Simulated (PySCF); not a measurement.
# Finite-field polarisability of I²⁺ (iodine, charge +2)

[Kr] 4d10 5s2 5p3, high-spin 4S determinant. Calculation: PySCF 2.14, in aug-cc-pVQZ-DK3 (9s8p6d3f2g, 102 functions); the spin-free X2C one-electron Hamiltonian (Gaussian nucleus). Frozen: [Kr] 4d10. Energy changes in a uniform field (μhartree):

```tsv
axis	F (au)	HF	MP2	CCSD	CCSD(T)
x	0.0038	-101.146	-100.363	-100.570	-100.603
x	0.0076	-404.638	-401.506	-402.337	-402.466
```

**Question.** Derive α along x at CCSD(T) from the two fields.

**Answer.** With ΔE = −αF²/2 − γF⁴/24, α = −(16 ΔE(F) − ΔE(2F))/(6F²) = 13.93 bohr³.

**Question.** And the mean polarisability at each level?

**Answer.** HF 14.01, MP2 13.90, CCSD 13.93, CCSD(T) 13.93 bohr³.
